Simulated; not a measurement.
PBE exchange is replaced step by step with exact exchange (0 % is PBE, 25 % PBE0; no dispersion term), basis def2-SVP. System: cis-Ru(CN)2(CO)4 (RuC₆N₂O₄). Charge 0, multiplicity 1. Geometry: PBE-D4/def2-SVP, each spin state at its own.

Geometry of the singlet:

Cartesian coordinates in Å:
```
Ru -0.084 -0.106 -0.091
C -0.174 1.914 0.279
N -0.252 3.071 0.470
C 0.103 -2.039 -0.363
O 0.234 -3.172 -0.506
C 1.529 -0.200 1.180
N 2.454 -0.286 1.901
C -1.629 0.110 -1.279
O -2.534 0.263 -1.970
C 1.235 0.371 -1.464
O 2.036 0.696 -2.214
C -1.167 -0.285 1.537
O -1.752 -0.338 2.519
```

In the def2 sets Ru takes a core potential; there is no spin–orbit coupling. The name describes the singlet; other states may take another shape.

| exact exchange (%) | HOMO (eV) | LUMO (eV) | gap (eV) | triplet − singlet (kJ/mol) |
| --- | --- | --- | --- | --- |
| 5 | -7.57 | -3.39 | 4.18 | 304.8 |
| 10 | -7.83 | -3.20 | 4.63 | 310.4 |
| 15 | -8.10 | -3.01 | 5.09 | 315.7 |
| 35 | -9.18 | -2.24 | 6.95 | 333.0 |
| 50 | -10.01 | -1.65 | 8.36 | 341.9 |

Run times: 10 timed runs behind this (inputs of 13 atoms) needed 8 to 22 s of wall time each (median 12 s), on 2 threads of AMD EPYC 7R13. Launch command: `dft run in.yaml --threads 2 --pin off --events-out ev --progress --plain --max-ram 22528MiB --backend cpu`. The hosts were shared with other jobs. The program was a development build.
